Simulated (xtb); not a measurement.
xtb input (GFN2-xTB):

```bash
xtb mol.xyz --gfn 2 --sp --chrg 1 --uhf 0
```
mol.xyz:
```
5

C      0.03434502    -0.57922268    -0.11175593
N     -1.15449918    -1.10532927     0.07153505
S      0.69612047     0.86592196    -0.00741171
H     -1.30630618    -2.09085571    -0.06953560
H     -1.95619727    -0.55125461     0.35791320
```

End of the output:

```
         :::::::::::::::::::::::::::::::::::::::::::::::::::::
         ::                     SUMMARY                     ::
         :::::::::::::::::::::::::::::::::::::::::::::::::::::
         :: total energy              -8.796887017455 Eh    ::
         :: gradient norm              0.115626163789 Eh/a0 ::
         :: HOMO-LUMO gap              1.798019242685 eV    ::
         ::.................................................::
         :: SCC energy                -8.899263892437 Eh    ::
         :: -> isotropic ES            0.118306211032 Eh    ::
         :: -> anisotropic ES         -0.012117177405 Eh    ::
         :: -> anisotropic XC          0.007529496456 Eh    ::
         :: -> dispersion             -0.001678089266 Eh    ::
         :: repulsion energy           0.102376874982 Eh    ::
         :: add. restraining           0.000000000000 Eh    ::
         :: total charge               1.000000000000 e     ::
         :::::::::::::::::::::::::::::::::::::::::::::::::::::

           -------------------------------------------------
          |                Property Printout                |
           -------------------------------------------------

    * Orbital Energies and Occupations

         #    Occupation            Energy/Eh            Energy/eV
      -------------------------------------------------------------
         1        2.0000           -0.9733440             -26.4860
         2        2.0000           -0.9107175             -24.7819
         3        2.0000           -0.8283227             -22.5398
         4        2.0000           -0.8041405             -21.8818
         5        2.0000           -0.7545823             -20.5332
         6        2.0000           -0.7537751             -20.5113
         7        2.0000           -0.6755030             -18.3814
         8        2.0000           -0.6416039             -17.4589 (HOMO)
         9                         -0.5755279             -15.6609 (LUMO)
        10                         -0.5046899             -13.7333
        11                         -0.3639888              -9.9046
        12                         -0.2379430              -6.4748
        13                         -0.2335946              -6.3564
        14                         -0.2305935              -6.2748
Note: The following floating-point exceptions are signalling: IEEE_DENORMAL
normal termination of xtb
        15                         -0.1534112              -4.1745
        16                         -0.1466142              -3.9896
        17                          0.0085307               0.2321
        18                          0.1691663               4.6032
        19                          0.5449335              14.8284
      -------------------------------------------------------------
                  HL-Gap            0.0660760 Eh            1.7980 eV
             Fermi-level           -0.6085659 Eh          -16.5599 eV

     #   Z          covCN         q      C6AA      α(0)
     1   6 C        1.886     0.104    28.537     8.628
     2   7 N        2.661    -0.105    23.309     7.170
     3  16 S        1.007     0.429   123.077    18.764
     4   1 H        0.860     0.281     0.773     1.378
     5   1 H        0.860     0.291     0.741     1.348

 Mol. C6AA /au·bohr⁶  :        527.046771
 Mol. C8AA /au·bohr⁸  :      18187.173975
 Mol. α(0) /au        :         37.287836

Wiberg/Mayer (AO) data.
largest (>0.10) Wiberg bond orders for each atom

 ---------------------------------------------------------------------------
     #   Z sym  total        # sym  WBO       # sym  WBO       # sym  WBO
 ---------------------------------------------------------------------------
     1   6 C    3.919 --     3 S    2.356     2 N    1.550
     2   7 N    3.548 --     1 C    1.550     4 H    0.885     5 H    0.860
                             3 S    0.253
     3  16 S    2.686 --     1 C    2.356     2 N    0.253
     4   1 H    0.921 --     2 N    0.885
     5   1 H    0.915 --     2 N    0.860
 ---------------------------------------------------------------------------

Topologies differ in total number of bonds
Writing topology from bond orders to xtbtopo.mol

molecular dipole:
                 x           y           z       tot (Debye)
 q only:       -0.968      -0.604       0.118
   full:       -0.963      -0.697       0.100       3.032
molecular quadrupole (traceless):
                xx          xy          yy          xz          yz          zz
 q only:        3.103       6.445       2.479      -0.922      -0.023      -5.582
  q+dip:        3.280       6.986       3.697      -1.224       0.343      -6.976
   full:        3.201       6.246       3.362      -1.244       0.384      -6.562

           -------------------------------------------------
          | TOTAL ENERGY               -8.796887017455 Eh   |
          | GRADIENT NORM               0.115626163789 Eh/α |
          | HOMO-LUMO GAP               1.798019242685 eV   |
           -------------------------------------------------

------------------------------------------------------------------------
------------------------------------------------------------------------
 total:
 SCF:
```
